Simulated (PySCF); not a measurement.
C3FIO.
SMILES: `c1(I)c(=O)c1F`

The calculation used PySCF, PBE0-D3(BJ)/def2-SVP geometry optimisation, gas phase, def2 core potentials past Kr.

Take the most abundant isotopes and a rigid rotor. 

(1) Give the principal moments of inertia and the rotational constants in MHz.

(2) Classify the top.

(3) Is it planar, by Δ = Ic − Ia − Ib?

(4) Give the coordinates in the principal-axis frame, origin at the centre of mass.

(5) List the rotational levels J(Ka,Kc) to J = 3 (K).

(6) Which types of transition are allowed, and where do some lines up to J = 5 fall?

(7) Estimate the classical rotational partition function at 10 K, 25 K and 500 K.

Answers

(1) Ia = 129.04, Ib = 530.49, Ic = 659.53 u·Å²; 505379 MHz·u·Å²/I gives A = 3916, B = 952.7, C = 766.3 MHz.

(2) An asymmetric top; Ray's κ = -0.882.

(3) Planar: Δ = Ic − Ia − Ib = 0.00 u·Å². For a rigid frame Δ = −2 Σ m c², so it vanishes when all atoms lie in the ab plane; here none is more than 0.01 Å from it.

(4) The sense of each axis is arbitrary; atoms in the order of the calculation.
```json
{"atom": "O1", "mass (u)": "15.995", "a (Å)": "-2.744", "b (Å)": "-1.837", "c (Å)": "0.002"}
{"atom": "C2", "mass (u)": "12.000", "a (Å)": "-2.127", "b (Å)": "-0.821", "c (Å)": "-0.001"}
{"atom": "C3", "mass (u)": "12.000", "a (Å)": "-2.007", "b (Å)": "0.613", "c (Å)": "-0.004"}
{"atom": "F4", "mass (u)": "18.998", "a (Å)": "-2.494", "b (Å)": "1.812", "c (Å)": "0.002"}
{"atom": "C5", "mass (u)": "12.000", "a (Å)": "-0.863", "b (Å)": "-0.086", "c (Å)": "-0.006"}
{"atom": "I6", "mass (u)": "126.904", "a (Å)": "1.192", "b (Å)": "-0.012", "c (Å)": "0.000"}
```

(5) Above 0(0,0), as E/k:
J = 1: 1(0,1) 0.082, 1(1,1) 0.225, 1(1,0) 0.234
J = 2: 2(0,2) 0.247, 2(1,2) 0.381, 2(1,1) 0.408, 2(2,1) 0.834, 2(2,0) 0.835
J = 3: 3(0,3) 0.493, 3(1,3) 0.615, 3(1,2) 0.668, 3(2,2) 1.082, 3(2,1) 1.084, 3(3,1) 1.816, 3(3,0) 1.816
Those of J = 1 are B + C, A + C and A + B.

(6) The dipole components are |μa| = 2.03 D, |μb| = 2.09 D, |μc| = 0.00 D; the mirror of this Cs structure is the ab plane, so μc vanishes by symmetry and there are no c-type lines. Intensities carry the squares of the components, which stand as 0.94 : 1.00 (a : b). Some of the stronger lines:

```tsv
type	branch	J(Ka,Kc)	MHz	lower level (cm⁻¹)
b	R	3(0,3) ← 2(1,2)	2337	0.265
a	R	2(0,2) ← 1(0,1)	3429	0.057
b	R	4(0,4) ← 3(1,3)	4257	0.427
a	R	3(2,2) ← 2(2,1)	5157	0.580
a	R	3(1,2) ← 2(1,1)	5431	0.283
a	R	4(3,1) ← 3(3,0)	6893	1.262
a	R	4(1,3) ← 3(1,2)	7231	0.464
b	R	3(1,3) ← 2(0,2)	7658	0.172
b	Q	4(2,2) ← 4(1,3)	8382	0.706
a	R	5(3,3) ← 4(3,2)	8621	1.492
a	R	5(3,2) ← 4(3,1)	8627	1.492
a	R	5(2,3) ← 4(2,2)	8741	0.985
a	R	5(1,4) ← 4(1,3)	9021	0.706
b	R	5(1,5) ← 4(0,4)	10324	0.569
b	R	2(2,1) ← 1(1,0)	12515	0.162
b	R	2(2,0) ← 1(1,1)	12710	0.156
b	R	3(3,0) ← 2(2,1)	20447	0.580
b	R	4(3,2) ← 3(2,1)	22139	0.753
b	R	5(3,2) ← 4(2,3)	23941	0.981
b	R	5(4,2) ← 4(3,1)	29996	1.492
```

(7) Point group Cs, symmetry number σ = 1; q = (√π/σ)·√((kT/h)³/(ABC)), k/h = 20836.6 MHz/K: 3150 at 10 K, 12500 at 25 K, 1110000 at 500 K.

Whether it is a minimum is left open (no frequencies). Constants of a rigid frame at the computed geometry: no zero-point averaging, no centrifugal distortion. Quadrupole hyperfine structure (127I) is left out.

The PBE0-D3(BJ)/def2-SVP geometry optimisation behind this (6 atoms in its input) took 37 s of wall time on one thread of Intel Xeon Platinum 8488C, with a peak memory of 0.41 GiB. The host was shared with other jobs, which can slow a run.
